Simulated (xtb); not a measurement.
C₃H₉OSi, doublet, geometry from GFN2-xTB, atoms displaced at random by about 0.06 Å a coordinate; GFN2-xTB (xtb).

This input is right and runs as meant.

The xtb input:
```
$ xtb mol.xyz --gfn 2 --chrg 0 --uhf 1 --ohess --json

# file mol.xyz
14

C      2.41447585    -1.24592989    -0.45164118
C      1.16518713    -0.35761243    -0.84808973
O      0.53116077    -0.06317373     0.40064917
Si    -0.80740977     0.79337247     0.69538889
C     -2.47257892     0.04155398     0.04421244
H      2.92366076    -1.37919522    -1.35970833
H      2.15870971    -2.01329398     0.08481445
H      3.01664421    -0.55193179     0.23065088
H      1.28800000     0.48507851    -1.30045877
H      0.51754626    -1.05785328    -1.32546108
H     -0.73763151     2.22998470     0.23936427
H     -2.38805374    -1.08844211     0.32747156
H     -3.39944430     0.52638326     0.15618602
H     -2.34894901    -0.02973148    -1.13665018
```

It converges to -16.78316 Eh.

Edit:
```diff
-$ xtb mol.xyz --gfn 2 --chrg 0 --uhf 1 --ohess --json
+$ xtb mol.xyz --gfn 2 --chrg 0 --uhf 1 --ohess --solvent --json
```

Q: Predict the outcome of the edited job.

A: An option is misspelt. The program ignores the option; the run is otherwise unchanged.

Edit:
```diff
-$ xtb mol.xyz --gfn 2 --chrg 0 --uhf 1 --ohess --json
+$ xtb mol.xyz --gfn 3 --chrg 0 --uhf 1 --ohess --json
```

Q: Predict the outcome of the edited job.

A: --gfn 3 names no method. The program accepts it and gives the same energy as the correct input, -16.78316 Eh, so here the slip does no harm.

Edit:
```diff
-$ xtb mol.xyz --gfn 2 --chrg 0 --uhf 1 --ohess --json
+$ xtb mol.xyz --gfn 2 --chrg 0 --uhf 1 --ohess --iterations 3 --json
```

Q: Predict the outcome of the edited job.

A: --iterations 3 is too few SCF cycles. The run doesn't converge: `-1- scf: Self consistent charge iterator did not converge`.
